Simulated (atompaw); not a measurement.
## In (Z = 49) PAW (atompaw): all-electron and pseudo phase curves

```json
{"Element": "In", "Generator": "atompaw 4.2.0.5", "Type": "PAW", "Functional": "LDA (PW92)", "Relativity": "scalar-relativistic", "Frozen core": "[Kr]", "Valence charge": "13", "Reference configuration": "4d10 5s1.5 5p0 (charge +1.5)", "Partial waves": "5s (bound): rc 2.20 bohr; 5s channel at 1.3 Ry: rc 2.20 bohr; 5p (bound, empty): rc 2.25 bohr; 5p channel at -0.25 Ry: rc 2.25 bohr; 4d (bound): rc 2.25 bohr; 4d channel at 1.25 Ry: rc 1.30 bohr", "Local potential": "bessel scheme, radius 1.80 bohr", "Core correction": "smooth core density matched at 1.65 bohr", "Augmentation charge": "besselshape compensation charge, radius 2.15 bohr; PAW radius 2.25 bohr; waves and projectors: custom polynom2 7 10 vanderbiltortho"}
```

The phase is arctan(r·u′/u) with u = r·R(r), unwrapped; energies in Ry, scanned from -4 to 5 Ry. A pole is an energy at which the radial function vanishes at the test radius. The pseudo phase is shifted by a multiple of π to meet the all-electron one at the reference energy, and phase errors are pseudo minus all-electron; the curves can meet again beyond the range given. Levels narrower than the energy grid can be missing from the lists of poles.

```
channel  radius (bohr)  reference energy (Ry)  poles, all-electron  poles, pseudo  unbroken range about the reference energy with phases within 0.05 rad  phase error 1 Ry above the reference energy (rad)
      s           2.25                  -1.44                 1.46     1.46, 2.48                                                              below 2.4                                             -0.000
      p           2.25                  -0.92                 3.03     1.10, 3.39                                                              below 1.0                                             -0.000
      d           2.25                  -2.31                -2.05          -2.05                                                        the whole range                                             +0.003
```

Phases in the d channel:

```json
{"E (Ry)": "-4.00", "all-electron": "1.291", "pseudo": "1.295"}
{"E (Ry)": "-3.76", "all-electron": "1.272", "pseudo": "1.276"}
{"E (Ry)": "-3.52", "all-electron": "1.245", "pseudo": "1.250"}
{"E (Ry)": "-3.28", "all-electron": "1.206", "pseudo": "1.211"}
{"E (Ry)": "-3.04", "all-electron": "1.140", "pseudo": "1.145"}
{"E (Ry)": "-2.80", "all-electron": "0.993", "pseudo": "1.000"}
{"E (Ry)": "-2.56", "all-electron": "0.403", "pseudo": "0.414"}
{"E (Ry)": "-2.32", "all-electron": "-1.172", "pseudo": "-1.172"}
{"E (Ry)": "-2.08", "all-electron": "-1.549", "pseudo": "-1.548"}
{"E (Ry)": "-1.84", "all-electron": "-1.667", "pseudo": "-1.665"}
{"E (Ry)": "-1.60", "all-electron": "-1.731", "pseudo": "-1.728"}
{"E (Ry)": "-1.36", "all-electron": "-1.775", "pseudo": "-1.772"}
{"E (Ry)": "-1.12", "all-electron": "-1.812", "pseudo": "-1.809"}
{"E (Ry)": "-0.88", "all-electron": "-1.847", "pseudo": "-1.844"}
{"E (Ry)": "-0.64", "all-electron": "-1.883", "pseudo": "-1.879"}
{"E (Ry)": "-0.40", "all-electron": "-1.921", "pseudo": "-1.918"}
{"E (Ry)": "-0.16", "all-electron": "-1.966", "pseudo": "-1.963"}
{"E (Ry)": "0.08", "all-electron": "-2.020", "pseudo": "-2.017"}
{"E (Ry)": "0.32", "all-electron": "-2.088", "pseudo": "-2.086"}
{"E (Ry)": "0.56", "all-electron": "-2.178", "pseudo": "-2.176"}
{"E (Ry)": "0.80", "all-electron": "-2.303", "pseudo": "-2.301"}
{"E (Ry)": "1.04", "all-electron": "-2.480", "pseudo": "-2.480"}
{"E (Ry)": "1.28", "all-electron": "-2.737", "pseudo": "-2.737"}
{"E (Ry)": "1.52", "all-electron": "-3.084", "pseudo": "-3.083"}
{"E (Ry)": "1.76", "all-electron": "-3.468", "pseudo": "-3.462"}
{"E (Ry)": "2.00", "all-electron": "-3.794", "pseudo": "-3.784"}
{"E (Ry)": "2.24", "all-electron": "-4.029", "pseudo": "-4.017"}
{"E (Ry)": "2.48", "all-electron": "-4.191", "pseudo": "-4.177"}
{"E (Ry)": "2.72", "all-electron": "-4.304", "pseudo": "-4.289"}
{"E (Ry)": "2.96", "all-electron": "-4.386", "pseudo": "-4.370"}
{"E (Ry)": "3.20", "all-electron": "-4.448", "pseudo": "-4.431"}
{"E (Ry)": "3.44", "all-electron": "-4.496", "pseudo": "-4.479"}
{"E (Ry)": "3.68", "all-electron": "-4.535", "pseudo": "-4.517"}
{"E (Ry)": "3.92", "all-electron": "-4.567", "pseudo": "-4.548"}
{"E (Ry)": "4.16", "all-electron": "-4.594", "pseudo": "-4.574"}
{"E (Ry)": "4.40", "all-electron": "-4.617", "pseudo": "-4.596"}
{"E (Ry)": "4.64", "all-electron": "-4.637", "pseudo": "-4.616"}
{"E (Ry)": "4.88", "all-electron": "-4.655", "pseudo": "-4.633"}
```

Time and hardware: the atompaw run behind this took 1.6 s (wall time) on one thread (processor not recorded).
